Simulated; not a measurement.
All-electron atom: Md II in [Rn] 5f11 6d1 7s1 7p1 (not the ground configuration).

Calculated with a radial shooting solver on a logarithmic mesh with Libxc functionals: Dirac Kohn-Sham, BLYP, spin-unpolarised, spherical densities, point nucleus; open shells fill j = l - 1/2 first.

Energy parts (Ry):
total: -71717.3646
kinetic: 93782.9246
electron-nucleus: -190581.8032
Hartree: 26228.2582
exchange-correlation: -1146.7442

Orbitals (lengths in bohr, moments of r in powers of bohr; r(90%) holds 90 % of the orbital's charge):
orbital  occ.  eigenvalue (Ry)  r(90%)   <1/r>
1s1/2       2        -10750.87  0.0221   148.2
2s1/2       2        -2083.859  0.0775   38.28
2p1/2       2        -2013.837  0.0665   38.06
2p3/2       4        -1560.247  0.0819   25.41
3s1/2       2        -542.0160   0.188   13.71
3p1/2       2        -510.4770   0.181   13.57
3p3/2       4        -403.4076   0.209   10.21
3d3/2       4        -355.9481   0.186   10.11
3d5/2       6        -335.5905   0.194   9.509
4s1/2       2        -146.2222   0.393   5.870
4p1/2       2        -131.6917   0.393   5.743
4p3/2       4        -102.4910   0.448   4.593
4d3/2       4        -80.18355   0.449   4.421
4d5/2       6        -75.04383   0.464   4.209
4f5/2       6        -45.64697   0.456   3.973
4f7/2       8        -44.21051   0.463   3.894
5s1/2       2        -34.81302   0.783   2.669
5p1/2       2        -28.80422   0.812   2.551
5p3/2       4        -21.15136   0.928   2.109
5d3/2       4        -12.50646    1.03   1.893
5d5/2       6        -11.37561    1.07   1.807
5f5/2       6         -1.82562    1.57   1.323
5f7/2       5         -1.65245    1.63   1.285
6s1/2       2         -5.79230    1.71   1.125
6p1/2       2         -3.95116    1.92   1.004
6p3/2       4         -2.68482    2.30  0.8135
6d3/2       1         -0.79873    3.65  0.5389
6d5/2       0         -0.72142    3.89  0.5040
7s1/2       1         -0.91624    4.51  0.4040
7p1/2       1         -0.58289    5.58  0.3268
7p3/2       0         -0.46045    6.55  0.2747

The highest occupied level is 7p1/2 at -7.931 eV. The configuration is held as typed, so some empty levels lie below it. The density falls to 0.001 e/bohr^3 at r = 4.84 bohr.

Time and hardware: the calculation behind this took 0.27 s of wall time on one thread of Arm Neoverse V1. The host was shared with other jobs, which can slow a run.
